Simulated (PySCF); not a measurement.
# Ionisation energy of Am⁵⁵⁺ by level of theory

Am⁵⁵⁺ [Kr] 4d4 (5D) → Am⁵⁶⁺ [Kr] 4d3 (4F), as a difference of total energies. All numbers are calculated (PySCF 2.14, the spin-free X2C one-electron Hamiltonian (Gaussian nucleus), in an even-tempered Gaussian basis (18 s from 8 bohr⁻², ratio 2.5; 14 p from 10 bohr⁻², ratio 2.5; 8 d from 10 bohr⁻², ratio 2.5; 4 f from 44 bohr⁻², ratio 2.7; 3 g from 66 bohr⁻², ratio 2.7)). Correlated levels: outer shells: [Ar] 3d10 frozen; virtual orbitals above 40 to 60 times the deepest correlated orbital energy dropped. The calculations carry no spin-orbit coupling.

| method | ionisation energy (eV) |
| --- | --- |
| UHF | 3367.3 |
| LDA | 3368.4 |
| PBE | 3368.2 |
| PBE0 | 3368.5 |
| r2SCAN | 3368.2 |
| MP2 (outer shells) | 3367.3 |
| SCS-MP2 (outer shells) | 3367.0 |

Spin-orbit coupling is strong in these open shells (close to jj coupling). The scalar numbers leave it out and a first-order estimate fails, so it can dominate the gap to the real levels.

Breit and QED terms and the two-electron picture change are absent.

For comparison: 3402 ± 5 eV (theoretical estimate listed by NIST; NIST Atomic Spectra Database, ionization energies).
